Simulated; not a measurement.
C$_{2}$H$_{9}$BO$_{4}$ at its PBE0-D4/def2-TZVP geometry, where that method's forces vanish. Total charge 0; spin multiplicity 1. The bonds changed during the relaxation, so this is another structure than the one it started from.

```xyz
16

C     0.4178   -1.4992   -0.9373
O     0.2828   -0.1093   -1.0380
C    -0.9663    0.2680   -1.5464
B     0.3970    0.8280    1.5922
O     0.0298    2.0879    1.2071
O     1.7165    0.4782    1.6532
O    -0.5611   -0.0612    2.0048
H    -0.3700   -1.9325   -0.3049
H     0.3706   -1.9795   -1.9247
H     1.3892   -1.7021   -0.4861
H    -0.9827    1.3567   -1.5999
H    -1.7816   -0.0740   -0.8935
H    -1.1307   -0.1415   -2.5530
H    -0.9212    2.2079    1.2438
H     2.2842    1.1665    1.3007
H    -0.1742   -0.8941    2.2819
```

What forces (eV/Å) does PBE-D4/def2-TZVPP give on these atoms in the Gaussian-basis code of the program? (Estimate.)

Computed: 
```
C1   0.033 -0.236  0.013
O2   0.440  0.392  0.141
C3  -0.210  0.067 -0.092
B4  -0.008 -0.008 -0.006
O5   0.293  0.448 -0.177
O6   0.270 -0.453  0.179
O7  -0.555  0.033  0.036
H8  -0.175 -0.124  0.146
H9  -0.013 -0.133 -0.219
H10  0.201 -0.045  0.094
H11 -0.007  0.229 -0.009
H12 -0.207 -0.072  0.135
H13 -0.061 -0.087 -0.233
H14 -0.448  0.068  0.017
H15  0.276  0.318 -0.160
H16  0.171 -0.399  0.135
```

Wall times of runs on this molecule (16 atoms): PBE-D4/def2-TZVPP single point, 2.2 s; PBE0-D4/def2-TZVPP single point, 2.8 s; PBE0-D4/def2-TZVP relaxation, 35 s; PBE0-D4/def2-TZVP vibrational analysis, 3.8 min. They ran on 4 threads of Intel Xeon 6975P-C. The hosts were shared with other jobs. The program was a development build.
